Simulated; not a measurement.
Values are calculated unless marked as measured or tabulated.
Species: Np. Configuration: [Rn] 5f4 6d1 7s2 (the NIST ground configuration). Code: a radial shooting solver on a logarithmic mesh with Libxc functionals. Model: non-relativistic Kohn-Sham, AM05, spin-polarised, spherical densities, point nucleus; open shells are filled with parallel spins first (spin-orbit coupling, left out, can overturn this in heavy ions); relativity is left out, which matters for an element this heavy.

Local quantities along the radius. ELF = 1/(1 + alpha^2) is the electron localisation function; alpha = (tau - tau_W)/tau_unif compares the Pauli kinetic energy density with that of the uniform gas (summed over spins).

r (bohr)	ELF	alpha
0.0005377	0.999	0.02309
0.0007464	0.999	0.02432
0.001028	0.999	0.02609
0.001427	0.999	0.02883
0.001981	0.999	0.03313
0.00275	0.998	0.04020
0.003787	0.997	0.05220
0.005257	0.994	0.07559
0.007298	0.984	0.1257
0.01013	0.942	0.2481
0.01395	0.763	0.5577
0.01937	0.416	1.184
0.02688	0.363	1.325
0.03702	0.611	0.7972
0.05139	0.694	0.6639
0.07135	0.450	1.105
0.09904	0.466	1.071
0.1364	0.674	0.6951
0.1893	0.384	1.267
0.2628	0.534	0.9336
0.3649	0.704	0.6477
0.5025	0.277	1.617
0.6975	0.632	0.7631
0.9683	0.543	0.9182
1.344	0.350	1.363
1.851	0.638	0.7528
2.57	0.330	1.425
3.567	0.164	2.254
4.912	0.703	0.6506
6.819	0.894	0.3447
9.467	0.781	0.5292
13.14	0.218	1.897

On this mesh the ELF has minima near r = 0.023, 0.084, 0.22, 0.50, 1.3, 3.0 bohr, which separate the shells, and maxima near 0.044 (0.70), 0.14 (0.67), 0.36 (0.70), 0.82 (0.70), 1.9 (0.64), 6.8 (0.89).

Run time: the run behind this needed 0.39 s of wall time on one thread (processor not recorded).
